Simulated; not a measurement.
Input (B3LYP-D3(BJ)/def2-TZVP):

Input:
```yaml
crystal:
  periodic: [false, false, false]
  atoms:
    - {symbol: Cl, position_ang: [-1.55348892, -0.04984591, 0.06160319]}
    - {symbol: B, position_ang: [0.01602142, 0.01872396, 0.02446367]}
    - {symbol: Cl, position_ang: [1.58561058, 0.08715323, -0.01262442]}
basis:
  gaussian:
    orbitals: def2-TZVP
hamiltonian:
  xc: b3lyp
  dispersion: d3bj
total_charge: 1
relax: {f_tol: 0.002, max_steps: 150}
```

Output:

```
WARN dft: RAYON_NUM_THREADS=1 ignored (pool sized by the plan → 1); use --threads N
Functional definition: B3LYP
integrals: 0.03 GiB planned
695 factors; their error is unknown
mean field: 0.29 GiB planned
mean field evaluation 1: about -25713.7741 eV, gradient 3.2e1 eV
mean field evaluation 2: about -25713.9906 eV, gradient 2.9e1 eV
mean field evaluation 4: about -25715.9274 eV, gradient 5.9e-1 eV
mean field evaluation 8: about -25715.9877 eV, gradient 1.9e-3 eV
mean field -25715.98767793 eV, -945.0451162414 hartree, gradient 9.8e-6 eV, S^2 0.000000; 0 other end points of the search recorded, 0 dependent functions left out
the calculation of the forces begins
reference -25715.98787778 eV, -945.0451235858 hartree; 19, 19 occupied and 86, 86 virtual orbitals, 695 factors
relax step   1: F+E_penalty+E_count = -25716.11707395 eV  Δ(F+E_penalty+E_count) = +0.000e0 eV  max|allowed force component| = 1.905e0 eV/Å  Δτ_max = 0.0000 Å  (26 SCF iters, accepted)
these checks for a lower state are left out or cut short: starts, cluster_reference, orbital_swaps, neighbouring_geometries, increment
integrals: 0.03 GiB planned
695 factors; their error is unknown
mean field: 0.29 GiB planned
mean field evaluation 16: about -25715.9860 eV, gradient 8.5e-3 eV
mean field -25716.04567734 eV, -945.0472476804 hartree, gradient 5.3e-5 eV, S^2 0.000000; 0 other end points of the search recorded, 0 dependent functions left out
the calculation of the forces begins
reference -25716.04587814 eV, -945.0472550597 hartree; 19, 19 occupied and 86, 86 virtual orbitals, 695 factors
relax step   2: F+E_penalty+E_count = -25716.17410182 eV  Δ(F+E_penalty+E_count) = -5.703e-2 eV  max|allowed force component| = 9.398e-1 eV/Å  Δτ_max = 0.0202 Å  (25 SCF iters, accepted)
these checks for a lower state are left out or cut short: starts, cluster_reference, orbital_swaps, neighbouring_geometries, increment
integrals: 0.03 GiB planned
695 factors; their error is unknown
mean field: 0.29 GiB planned
mean field -25716.06672488 eV, -945.0480211632 hartree, gradient 5.8e-5 eV, S^2 0.000000; 0 other end points of the search recorded, 0 dependent functions left out
the calculation of the forces begins
reference -25716.06692654 eV, -945.0480285742 hartree; 19, 19 occupied and 86, 86 virtual orbitals, 695 factors
relax step   3: F+E_penalty+E_count = -25716.19413605 eV  Δ(F+E_penalty+E_count) = -2.003e-2 eV  max|allowed force component| = 6.230e-2 eV/Å  Δτ_max = 0.0203 Å  (25 SCF iters, accepted)
these checks for a lower state are left out or cut short: starts, cluster_reference, orbital_swaps, neighbouring_geometries, increment
integrals: 0.03 GiB planned
695 factors; their error is unknown
mean field: 0.29 GiB planned
mean field -25716.06689791 eV, -945.0480275218 hartree, gradient 6.9e-5 eV, S^2 0.000000; 0 other end points of the search recorded, 0 dependent functions left out
the calculation of the forces begins
reference -25716.06709963 eV, -945.0480349350 hartree; 19, 19 occupied and 86, 86 virtual orbitals, 695 factors
relax step   4: F+E_penalty+E_count = -25716.19423076 eV  Δ(F+E_penalty+E_count) = -9.471e-5 eV  max|allowed force component| = 7.524e-4 eV/Å  Δτ_max = 0.0015 Å  (20 SCF iters, accepted)
integrals: 0.03 GiB planned
695 factors; their error is unknown
mean field: 0.29 GiB planned
mean field evaluation 32: about -25716.0075 eV, gradient 8.4e-2 eV
mean field -25716.06689791 eV, -945.0480275218 hartree, gradient 6.9e-5 eV, S^2 0.000000; 1 other end points of the search recorded, 0 dependent functions left out
the calculation of the forces begins
reference -25716.06709963 eV, -945.0480349350 hartree; 19, 19 occupied and 86, 86 virtual orbitals, 695 factors
Total energy: -25716.19443248 eV, -945.0527143311 hartree
Atom 0 at    -1.595440    -0.051663     0.062590 Å, force     0.000745     0.000088    -0.000038 eV/Å
Atom 1 at     0.016047     0.018697     0.024473 Å, force     0.000008    -0.000110     0.000041 eV/Å
Atom 2 at     1.627536     0.088997    -0.013621 Å, force    -0.000752     0.000022    -0.000003 eV/Å
Dipole moment:    -0.000001     0.000011    -0.000004 e Å
```
